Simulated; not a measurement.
Values are calculated unless marked as measured or tabulated.
Species: Po27+. Configuration: [Kr] 4d10 4f11.

Level of theory: scalar-relativistic Kohn-Sham, PBE, spin-unpolarised, spherical densities, point nucleus (a radial shooting solver on a logarithmic mesh with Libxc functionals).

Energy parts (eV):
total: -594890.62
kinetic: 678624.10
electron-nucleus: -1442961.64
Hartree: 179566.95
exchange-correlation: -10120.03

Orbitals (lengths in bohr, moments of r in powers of bohr; r(90%) holds 90 % of the orbital's charge):
orbital  occ.  eigenvalue (eV)       <r^4>  r(90%)      <r>  <1/r>
1s          2        -94105.09   3.128e-07  0.0285  0.01553  105.4
2s          2        -17642.77  0.00004465   0.102  0.06534  24.77
2p          6        -15163.73  0.00003771  0.0974  0.05966  21.54
3s          2        -4878.463    0.001584   0.247   0.1684  9.186
3p          6        -4172.336    0.001786   0.255   0.1707  8.258
3d         10        -3477.763    0.001365   0.239   0.1547  7.735
4s          2        -1706.605     0.03155   0.519   0.3638  4.040
4p          6        -1469.945     0.04098   0.555   0.3856  3.643
4d         10        -1205.513     0.04951   0.585   0.3973  3.324
4f         11        -918.7271     0.05265   0.598   0.3901  3.022

The highest occupied level is 4f at -918.73 eV. For comparison, the ionisation energy in NIST's Atomic Spectra Database is 930 eV (theoretical). In exact Kohn-Sham theory the highest level is minus the ionisation energy; the functional's error, spin-orbit coupling or QED terms that a run lacks, the filling of open shells and the uncertainty of a tabulated value can all part the two. Summed over all electrons, <r^2> = 5.641 bohr^2, which gives a Langevin (diamagnetic) susceptibility term of -4.47 x 10^-6 cm^3/mol. The density falls to 0.001 e/bohr^3 at r = 1.25 bohr.

Beside tabulated values, note that spin-unpolarised runs miss the spin-polarisation part of the exchange energy of open shells, and scalar-relativistic runs lack spin-orbit coupling.

Timing: the run behind this took 0.12 s of wall time on one thread (processor not recorded).
